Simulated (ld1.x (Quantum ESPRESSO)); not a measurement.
Cd: ultrasoft pseudisation with PBE, scalar-relativistic reference atom.

Input for ld1.x (Quantum ESPRESSO) 7.5:

```
&input
   title='Cd', zed=48., rel=1, dft='PBE', iswitch=3,
   config='[Kr] 4d10 4f-2 5s2 5p0',
   nld=4, rlderiv=1.85, eminld=-10.0, emaxld=5.0, deld=0.04
 /
 &inputp
   pseudotype=3, tm=.true., lloc=-1, rcloc=1.45,
   nlcc=.true., new_core_ps=.true., rcore=1.10,
   which_augfun='PSQ', rmatch_augfun_nc=.true.,
   file_pseudopw='Cd.UPF', file_wfcaegen='ae.wfc', file_wfcncgen='nc.wfc', file_beta='beta', file_chi='chi', file_wfcusgen='us.wfc'
 /
7
4S  1  0   2.00   0.00  1.35  1.50  0.0
5S  2  0   2.00   0.00  1.35  1.50  0.0
4P  2  1   6.00   0.00  1.35  1.70  0.0
5P  3  1   0.00   0.00  1.35  1.70  0.0
4D  3  2  10.00   0.00  0.80  1.10  0.0
4D  3  2   0.00  -0.40  0.80  1.10  0.0
4F  4  3  -2.00  -0.10  1.20  1.65  0.0
 &test
   configts(1)='4s2 4p6 4d10 5s2 5p0'
 /
```

Command:

```bash
ld1.x < Cd.in > Cd.out
```

The program printed (shortened: banner, matrices, multipoles, cross overlaps and the repeated all-electron block are left out):

```
Program LD1 v.7.5

     !!!!!!!!!!!!!!!!!!! WARNING !!!!!!!!!!!!!!!!!!!!!!!
     Message from routine ld1_readin:
     US requires at least two energies per channel 4F
     !!!!!!!!!!!!!!!!!!!!!!!!!!!!!!!!!!!!!!!!!!!!!!!!!!!
     --------------------------- All-electron run ----------------------------

     Cd
     scalar relativistic calculation

     atomic number is 48.00
     dft =PBE   lsd =0 sic =0 latt =0  beta=0.20 tr2=1.0E-14
     Exchange-correlation= PBE
                           (   1   4   3   4   0   0   0)
     mesh =1239 r(mesh) =  99.86297 a.u. xmin = -7.00 dx = 0.01250
     1 Ry =  13.60569312 eV, c = 137.03599908

     n l     nl                  e(Ry)          e(Ha)          e(eV)
     1 0     1S 1( 2.00)     -1949.6083      -974.8042    -26525.7728
     2 0     2S 1( 2.00)      -289.4416      -144.7208     -3938.0529
     2 1     2P 1( 6.00)      -259.7080      -129.8540     -3533.5072
     3 0     3S 1( 2.00)       -53.9458       -26.9729      -733.9697
     3 1     3P 1( 6.00)       -44.1926       -22.0963      -601.2706
     4 0     4S 1( 2.00)        -7.7848        -3.8924      -105.9175
     4 1     4P 1( 6.00)        -4.9220        -2.4610       -66.9671
     3 2     3D 1(10.00)       -28.9318       -14.4659      -393.6377
     4 2     4D 1(10.00)        -0.8624        -0.4312       -11.7329
     5 0     5S 1( 2.00)        -0.4159        -0.2080        -5.6592
     5 1     5P 1( 0.00)        -0.0870        -0.0435        -1.1835

     final scf error:  7.0E-15 reached in  26 iterations

     Etot =  -11189.313619 Ry,   -5594.656809 Ha, -152238.367353 eV

     Ekin =   11643.488319 Ry,    5821.744159 Ha,  158417.728944 eV
     Encl =  -27054.241347 Ry,  -13527.120673 Ha, -368091.705440 eV
     Eh   =    4530.042769 Ry,    2265.021385 Ha,   61634.371750 eV
     Exc  =    -308.603360 Ry,    -154.301680 Ha,   -4198.762607 eV

     normalization and overlap integrals

     s(1S/1S) =  1.000000  <r> =   0.0304  <r2> =    0.0012  r(max) =   0.0196
     s(2S/2S) =  1.000000  <r> =   0.1317  <r2> =    0.0204  r(max) =   0.1112
     s(2P/2P) =  1.000000  <r> =   0.1149  <r2> =    0.0161  r(max) =   0.0888
     s(3S/3S) =  1.000000  <r> =   0.3583  <r2> =    0.1468  r(max) =   0.3259
     s(3P/3P) =  1.000000  <r> =   0.3571  <r2> =    0.1480  r(max) =   0.3178
     s(4S/4S) =  1.000000  <r> =   0.8791  <r2> =    0.8757  r(max) =   0.7916
     s(4P/4P) =  1.000000  <r> =   0.9602  <r2> =    1.0567  r(max) =   0.8427
     s(3D/3D) =  1.000000  <r> =   0.3347  <r2> =    0.1333  r(max) =   0.2668
     s(4D/4D) =  1.000000  <r> =   1.2895  <r2> =    2.0329  r(max) =   0.9790
     s(5S/5S) =  1.000000  <r> =   2.8995  <r2> =    9.7602  r(max) =   2.3486
     s(5P/5P) =  1.000000  <r> =   4.5624  <r2> =   25.1869  r(max) =   3.3328

     ------------------------ End of All-electron run ------------------------

     --------------------- Generating US pseudopotential ---------------------

      Generating local potential from pseudized AE potential:
      Matching radius rcloc =   1.4500

      Local pseudo, rcloc= 1.461 Estimated cut-off energy=    11.91 Ry

      Computing core charge for nlcc:

       r > 1.11 : true rho core
      Core charge pseudized with two Bessel functions
      Integrated core pseudo-charge :   0.62
      Wfc-us  4S rcutus= 1.498  Estimated cut-off energy=    24.92 Ry
      Wfc-us  5S rcutus= 1.498  Estimated cut-off energy=    50.50 Ry
      Wfc-us  4P rcutus= 1.697  Estimated cut-off energy=    30.22 Ry
      Wfc-us  5P rcutus= 1.697  Estimated cut-off energy=    56.44 Ry
      Wfc-us  4D rcutus= 1.109  Estimated cut-off energy=    91.45 Ry
      Wfc-us  4D rcutus= 1.109  Estimated cut-off energy=    92.44 Ry
      Wfc-us  4F rcutus= 1.655  Estimated cut-off energy=    51.40 Ry

     Q pseudized with Bessel functions
     Expected ecutrho=     687.8692 due to l1=  2   l2=  3

     ------------------- End of pseudopotential generation -------------------

     Computing logarithmic derivative in   1.84056
     Computing logarithmic derivative in   1.84056
     Computing the partial wave expansion
     R is outside the sphere for l=    0 j= 0.00
     R is outside the sphere for l=    0 j= 0.00
     R is outside the sphere for l=    1 j= 0.00
     R is outside the sphere for l=    1 j= 0.00
     R is outside the sphere for l=    2 j= 0.00
     R is outside the sphere for l=    2 j= 0.00
     R is outside the sphere for l=    3 j= 0.00

     ---------------------- Testing the pseudopotential ----------------------

     Cd
     scalar relativistic calculation

     atomic number is 48.00   valence charge is 20.00
     dft =PBE   lsd =0 sic =0 latt =0  beta=0.20 tr2=1.0E-14
     mesh =1239 r(mesh) =  99.86297 xmin = -7.00 dx = 0.01250

     n l     nl             e AE (Ry)        e PS (Ry)    De AE-PS (Ry)
     1 0     4S   1( 2.00)       -7.78479       -7.78466       -0.00013
     2 1     4P   1( 6.00)       -4.92199       -4.92191       -0.00008
     3 2     4D   1(10.00)       -0.86235       -0.86232       -0.00003
     2 0     5S   1( 2.00)       -0.41595       -0.41593       -0.00002
     3 1     5P   1( 0.00)       -0.08698       -0.08699        0.00001

     eps = 2.7E-15  iter =  6

     Etot =  -11189.313619 Ry,   -5594.656809 Ha, -152238.367353 eV
     Etotps =  -337.966107 Ry,    -168.983054 Ha,   -4598.263142 eV

     Ekin =     118.075715 Ry,      59.037858 Ha,    1606.501946 eV
     Encl =    -712.231628 Ry,    -356.115814 Ha,   -9690.404960 eV
     Ehrt =     291.404820 Ry,     145.702410 Ha,    3964.764551 eV
     Ecxc =     -31.990098 Ry,     -15.995049 Ha,    -435.247461 eV
     (Ecc =      -0.712223 Ry,      -0.356111 Ha,      -9.690285 eV)
     Epseu=      -3.224916 Ry,      -1.612458 Ha,     -43.877218 eV

     ---------------------- End of pseudopotential test ----------------------
```

The ghost test of this file was not conclusive. Its overlap operator is not positive definite in a basis up to 400 Ry (lowest eigenvalue p -0.92), so the file is unfit for use: the generalised eigenproblem breaks down once the basis is large enough, and its test numbers describe a broken file.

Generation and configuration tests took about 1.8 s on one core of a shared server CPU.
